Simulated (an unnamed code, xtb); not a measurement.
Final energies of H8O3Si3 (drawn as O[Si](O)([SiH3])O[SiH3]), multiplicity 1 in kcal/mol relative to the start "torsions set: Si4-Si2-O5-Si6 = 0 deg, H7-O1-Si2-Si4 = -120 deg, Si4-Si2-O3-H8 = 60 deg", each level at its own relaxed geometry (xtb for GFN2-xTB, else the unnamed code in def2-TZVP; the unnamed code runs restricted). A star marks a level that ends at another structure (bonds, symmetry or shape) than PBE0. These are local relaxations, not a global search.

The structure taken as zero, at PBE0/def2-TZVP:

```xyz
14

O     -1.0782     0.0116    -2.0232
Si    -0.1504     0.2248    -0.6916
O      0.0733     1.8166    -0.3388
Si     1.8531    -0.8942    -1.1375
O     -0.8965    -0.3711     0.6259
Si    -1.2128    -0.0709     2.2080
H     -1.9968     0.2875    -1.9871
H      0.4451     2.3764    -1.0220
H      1.6065    -2.3137    -1.5037
H      2.5738    -0.2293    -2.2585
H      2.7291    -0.8546     0.0651
H     -2.2350     0.9989     2.3361
H      0.0236     0.3416     2.9199
H     -1.7350    -1.3234     2.8073
```
Charge 0, spin multiplicity 1.

Some of these ends are very flat (a mode under 20 cm⁻¹), so their symmetry is not resolved and earns no star.

```csv
start,ends at PBE0 as,GFN2-xTB,PBE,PBE0
flat 2D drawing with 0.05 A of noise,"same bonds (C1); against the zero: another conformation, O–Si–O–Si torsions 23/92° against 18/138°",-1.3*,0.1,0.1
"torsions set: Si4-Si2-O5-Si6 = 0 deg, H7-O1-Si2-Si4 = -120 deg, Si4-Si2-O3-H8 = 60 deg",same bonds (C1),0.0,0.0,0.0
```

* flat 2D drawing with 0.05 A of noise, GFN2-xTB: same bonds (C1); against PBE0: Si–Si 2.28 against 2.34 Å; sorted bond angles differing by up to 9°; Si–O–Si–Si torsions 46° against 145°.
